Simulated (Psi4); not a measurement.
Here is a job for Psi4.
```
memory 2 GB

molecule {
0 3
  O    -0.00000000   -0.00000000   -1.29850896
  Se    0.00000000    0.00000000    0.30553152
}

set basis 3-21g
set reference uhf

energy('scf')
print_variables()
```

Task: What number of basis functions does Psi4 1.11 with HF/3-21G give?

Result: 32

Task: Estimate the nuclear repulsion energy that HF/3-21G returns for this input.

Result: 89.7335 Eh

Neither value depends on the SCF state: the count follows from the basis set, here with Cartesian d functions, and the repulsion from the nuclear charges and positions alone.
